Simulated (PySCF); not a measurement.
GeH₂ClBr, SMILES [Cl][GeH2][Br]. Heavy atoms are numbered as in [GeH2:1]([Cl:2])[Br:3]. Hydrogens are named by the atom that carries them.

Geometry optimised at r2SCAN-D4/def2-SVP.

Method: PBE/def2-TZVPD run with PySCF.

ESP charges are fitted to the potential on shells at 1.4 to 2.0 van der Waals radii. Atomic charges (e), one atom of each kind:

| atom | IAO | meta-Löwdin | ESP fit |
|---|---|---|---|
| Ge1 (GeH2) | … | 0.57 | -0.02 |
| Cl2 | … | -0.27 | -0.10 |
| Br3 | … | -0.23 | -0.07 |
| H on Ge1 | … | -0.03 | 0.09 |

What belongs in the gaps? (An estimate is asked for; the answer gives what the named calculation found.)


- Ge1 (GeH2), IAO: 0.62
- Cl2, IAO: -0.29
- Br3, IAO: -0.22
- H on Ge1, IAO: -0.06
